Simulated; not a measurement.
Reactions of C2H8B2, SMILES `BB(C)C`.

Isolated molecules relaxed with PBE0-D4/def2-TZVP; ΔE leaves out vibrations. CCSD(T)/CBS is the MP2 limit (def2-TZVPP, def2-QZVPP) plus CCSD(T) − MP2 in def2-TZVPP, frozen cores. This one scheme is used for every species. Double bonds are as drawn, so ΔE can hold a change between cis and trans. Functionals use def2-TZVPP. def2 core potentials past Kr. For Ge, Se, Te outer-core shells are correlated without core-valence functions, which leaves a few kJ/mol of doubt a bond. Scalar relativity is left out up to krypton. Each species was taken in one conformer, which may not be the lowest.

| reaction | CCSD(T)/CBS(def2) (kJ/mol) |
| --- | --- |
| `BB(C)C` + `[F][GeH2][O][SiH3]` → `[BH2][GeH2][F]` + `CB(C)O[SiH3]` | ? |
| `BB(C)C` + `C=CC(C)CC` → `BB(C)CC` + `C=CC(C)C` | 11 |
| `BB(C)C` + `COB[SiH3]` → `CB(C)C` + `BOB[SiH3]` | ? |
| `BB(C)C` + CH₃SH → `CSB(C)C` + BH₃ | -108 |
| `BB(C)C` + `OC(=S)[TeH]` → `COC(=S)[TeH]` + `BBC` | 83 |
| `BB(C)C` + `N/C=C/[SiH3]` → `CB(C)N` + `B/C=C/[SiH3]` | ? |
| `BB(C)C` + `N[SiH3]` → `CB(C)N[SiH3]` + BH₃ | -140 |
| `BB(C)C` + H₂Se → `CB(C)[SeH]` + BH₃ | -99 |
| `BB(C)C` + `[OH][GeH]1[CH2][O]1` → `[BH2][GeH]1[CH2][O]1` + `CB(C)O` | -148 |
| `BB(C)C` + `CO[SiH2]N` → `BN[SiH2]OC` + `CBC` | -147 |

Fill in the missing values. (Estimate.)

The calculation gave: `BB(C)C` + `[F][GeH2][O][SiH3]` → `[BH2][GeH2][F]` + `CB(C)O[SiH3]`: -87.3 kJ/mol; `BB(C)C` + `COB[SiH3]` → `CB(C)C` + `BOB[SiH3]`: -217.4 kJ/mol; `BB(C)C` + `N/C=C/[SiH3]` → `CB(C)N` + `B/C=C/[SiH3]`: -201.7 kJ/mol.

Largest T1 diagnostic: 0.018, for `[BH2][GeH]1[CH2][O]1`.

Wall times of runs on species here (3 to 18 atoms): PBE0-D4/def2-TZVPP single point (29 runs), 0.35 to 10 s each on 2 to 4 threads, plus one NVIDIA H100 GPU for one of the runs; CCSD(T)/def2-TZVPP single point (29 runs), 0.85 s to 17 min each on 2 to 4 threads, plus one NVIDIA H100 GPU for 2 of the runs. They ran on various AMD EPYC, Arm Neoverse and Intel Xeon processors (where recorded). Some hosts and some GPUs were shared, and the program was a development build.
